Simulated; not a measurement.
Reactions of `N[SiH2][SiH](N)Cl`.

Calculated with an electronic-structure code (gas phase, PBE0-D4/def2-TZVP geometries, no zero-point term in ΔE). CBS: MP2 limit from def2 TZ/QZ plus the TZ coupled-cluster correction, frozen cores. This one scheme is used for every species. Functionals use def2-TZVPP. Elements past krypton have def2 core potentials. For Se, Zr outer-core shells are correlated without core-valence functions, which leaves a few kJ/mol of doubt a bond. Scalar relativity is left out up to krypton. Each species was taken in one conformer, which may not be the lowest. Close contacts that the SMILES don't draw, and that count in the energies: Cl···B 2.18 Å in `B[SiH](N)Cl`.

```csv
reaction,MP2/CBS(def2) (kJ/mol),ωB97X-V (kJ/mol)
`N[SiH2][SiH](N)Cl` → `N[SiH2]N` + `[SiH]Cl`,204,204
`N[SiH2][SiH](N)Cl` + `[OH][Zr]([OH])([F])[SeH]` → `N[SiH2][SiH](N)O` + `[OH][Zr]([F])([Cl])[SeH]`,-14,-12
`N[SiH2][SiH](N)Cl` + H₂ → `N[SiH]([SiH3])Cl` + NH₃,29,20
`N[SiH2][SiH](N)Cl` + H₂O → `N[SiH2][SiH](N)O` + HCl,23,15
`N[SiH2][SiH](N)Cl` + H₂ → `N[SiH2][SiH2]Cl` + NH₃,50,41
`N[SiH2][SiH](N)Cl` + H₂ → `N[SiH2][SiH2]N` + HCl,110,97
`N[SiH2][SiH](N)Cl` + H₂O → `N[SiH](O)Cl` + `N[SiH3]`,-118,-115
`N[SiH2][SiH](N)Cl` → `N[SiH3]` + `N[Si]Cl`,131,132
`N[SiH2][SiH](N)Cl` + CH₄ → `C[SiH](N)[SiH2]N` + HCl,128,123
`N[SiH2][SiH](N)Cl` + `BC[SiH2]Cl` → `N[SiH2]C[SiH2]Cl` + `B[SiH](N)Cl`,28,34
```

Question: Give the CCSD(T)/CBS values in the same order. (Best estimate.)

Answer: Computed: 190, -16, 21, 18, 42, 99, -113, 122, 122, 32 kJ/mol.

Largest T1 diagnostic: 0.016, for `[OH][Zr]([OH])([F])[SeH]`.

Wall-clock times of runs on species here (2 to 15 atoms): PBE0-D4/def2-TZVPP single point (21 runs), 0.05 to 8 s each on 2 to 4 threads, plus one NVIDIA H100 GPU for one of the runs; PBE0-D4/def2-TZVP vibrational analysis (18 runs), 0.15 s to 3.4 min each on 2 to 4 threads. They ran on various AMD EPYC, Arm Neoverse and Intel Xeon processors (where recorded). Some hosts and some GPUs were shared, and the program was a development build.
